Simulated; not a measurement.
Reactions of `C[O][SnH]([CH3])[SH]`.

Program: an electronic-structure code. Geometries: PBE0-D4/def2-TZVP. ΔE: electronic, gas phase. CBS: MP2 limit from def2 TZ/QZ plus the TZ coupled-cluster correction, frozen cores. This one scheme is used for every species, atoms too. No spin–orbit coupling; open shells (•) take unrestricted orbitals. Spin–orbit coupling would lower the free atoms: a little for C, O, S; strongly for Sn. def2 core potentials past Kr. For Sb, Sn outer-core shells are correlated without core-valence functions, so the limit isn't a true one: a few kJ/mol of doubt a bond, and 10 to 20 or more in all where bonds break to atoms. Each species was taken in one conformer, which may not be the lowest.

Task: Order these by ΔE at CCSD(T)/CBS, lowest first. (An estimate is asked.)
A. `C[O][SnH]([CH3])[SH]` + `CC(F)(F)F` → `CCC(F)(F)F` + `[CH3][SnH]([OH])[SH]`
B. `C[O][SnH]([CH3])[SH]` + NH₃ → `C[O][SnH]([CH3])[NH2]` + H₂S
C. `C[O][SnH]([CH3])[SH]` + H–F → `[CH3][SnH]([F])[SH]` + CH₃OH
D. `C[O][SnH]([CH3])[SH]` → `[CH2]` (triplet) + `C[O][SnH2][SH]`
E. `C[O][SnH]([CH3])[SH]` → `C[O][Sn][CH3]` + H₂S
F. `C[O][SnH]([CH3])[SH]` + `[SH][SbH2]` → `C[S][SbH2]` + `C[O][SnH2][SH]`
G. `C[O][SnH]([CH3])[SH]` → 2 C• + 8 H• + O• + S• + Sn•
H. `C[O][SnH]([CH3])[SH]` + H₂O → `C[O][SnH]([CH3])[OH]` + H₂S

Result: A (-58.9 kJ/mol), C (-33.0 kJ/mol), H (+46.2 kJ/mol), F (+62.6 kJ/mol), B (+70.6 kJ/mol), E (+92.5 kJ/mol), D (+483.2 kJ/mol), G (+4430.3 kJ/mol).

Largest T1 diagnostic: 0.017, for `C[O][Sn][CH3]`.

Wall times of runs on species here (2 to 14 atoms): PBE0-D4/def2-TZVP relaxation (17 runs), 0.6 s to 2.9 min each on 2 to 4 threads, plus one NVIDIA H100 GPU for 6 of the runs; PBE0-D4/def2-TZVP vibrational analysis (13 runs), 0.8 s to 3.1 min each on 2 to 4 threads, plus one NVIDIA H100 GPU for 2 of the runs. They ran on various AMD EPYC, Arm Neoverse and Intel Xeon processors (where recorded). Some hosts and some GPUs were shared, so the times are rough. The program was a development build.
